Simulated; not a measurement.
The numbers below are computed, except where a source is named.
Exchange energies: the exact (Fock) value of the Kohn-Sham orbitals and density-functional approximations, in hartree. Species: S+ [Ne] 3s2 3p3; Hs+ [Rn] 5f14 6d5 7s2; Yb+ [Xe] 4f14 6s1. Code: a radial shooting solver on a logarithmic mesh with Libxc functionals. Model: non-relativistic Kohn-Sham, PBE, spin-polarised, spherical densities, point nucleus. Every spin shell is full or empty, so the densities are truly spherical. Functionals are evaluated on that one density, not self-consistently.

functional        S+       Hs+       Yb+
exact       -24.7588  -561.114  -275.707
LDA          -22.785   -542.47   -265.24
revPBE       -24.727   -559.59   -275.75
RPBE         -24.763   -559.74   -275.86
PW91         -24.726   -561.25   -276.59
PW86         -24.882   -558.35   -275.56
OPTX         -24.770   -573.63   -281.21
WC           -24.361   -557.99   -274.62
AM05         -23.034   -543.30   -265.86
B86b         -24.778   -560.91   -276.50
G96          -24.775   -563.73   -277.70
EV93         -25.066   -557.82   -275.17
revTPSS      -24.644   -556.13   -273.90
Tao-Mo       -24.725   -556.45   -274.12
TASK         -24.021   -552.00   -270.81

Cost: 3 timed runs behind this took 0.13 to 0.34 s of wall time each, on one thread (processor not recorded).
